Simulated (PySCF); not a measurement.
# Vertical excitation energies

Species: C7H9F2P.
Bonds: C1–C2, C2–C3, C3–F4, C3–C5 (double), C5–C6, C5–P7, P7–C8, P7–C9, C9–F10, C2–C9 (double). Hydrogens: H11, H12, H13 on C1; H14, H15, H16 on C6; H17, H18, H19 on C8.

Computed, not measured: TDDFT CAM-B3LYP/def2-SVPD, vertical, gas phase, core orbitals frozen in the response in PySCF. Geometry: PBE0-D3(BJ)/def2-SVP; no solvent, vibrations or thermal averaging.

| state | E (eV) | λ (nm) | ν̃ (cm⁻¹) | f | main configurations (H = HOMO, L = LUMO) |
| --- | --- | --- | --- | --- | --- |
| S1 | 4.51 | 275.0 | 36360 | 0.044 | H→L (96%) |
| S2 | 5.17 | 239.7 | 41710 | 0.133 | H-1→L (94%) |
| S3 | 5.82 | 212.9 | 46970 | 0.0013 | H→L+1 (84%) |
| S4 | 5.94 | 208.6 | 47940 | 0.0038 | H→L+2 (64%), H→L+4 (14%), H→L+3 (9%) |
| S5 | 6.62 | 187.3 | 53390 | 0.016 | H-1→L+2 (35%), H→L+3 (24%), H-1→L+4 (13%) |
| S6 | 6.77 | 183.1 | 54620 | 0.0022 | H-1→L+1 (58%), H→L+4 (17%) |
| S7 | 6.84 | 181.2 | 55200 | 0.121 | H→L+3 (40%), H-1→L+2 (21%) |
| S8 | 6.89 | 180.0 | 55550 | 0.013 | H-2→L (52%), H-1→L+1 (17%), H→L+7 (10%) |
| S9 | 7.03 | 176.4 | 56690 | 0.011 | H→L+4 (39%), H-1→L+1 (11%), H→L+2 (10%) |
| S10 | 7.12 | 174.2 | 57420 | 0.0011 | H-3→L (87%) |

Triplets (Tamm–Dancoff): T1 2.90 eV, H→L (90%); T2 4.15 eV, H-1→L (87%); T3 5.10 eV, H-2→L (32%), H→L+7 (19%), H→L+4 (11%); T4 5.45 eV, H-1→L+2 (39%), H-1→L+4 (24%), H-1→L+3 (12%).

The lowest singlet lies at 4.51 eV (275 nm, ultraviolet) and is of moderate strength; its leading configuration is HOMO→LUMO (96%). The strongest level in the table is S2 at 5.17 eV (240 nm, f = 0.133). Löwdin shares by element: HOMO carbon 72% or more (atoms not listed hold the other 29%); LUMO carbon 43% or more, phosphorus 14% (atoms not listed hold the other 43%). Weighted by f, the mean energy of these states is 5.89 eV. The listed states span 2.61 eV. The oscillator strengths of these states sum to 0.346; summed over the whole spectrum of an exact calculation they would give the number of electrons, 84 (Thomas–Reiche–Kuhn). The vertical ionisation energy (ΔSCF) is 8.14 eV, 1.02 eV above S10. The window holds the lowest 10 singlets.

Hardware: one thread, Arm Neoverse V2 (aarch64), no GPU, shared host. Cost: 7.1 min of wall time (grids of density and orbitals included), 1.4 GiB resident at most.
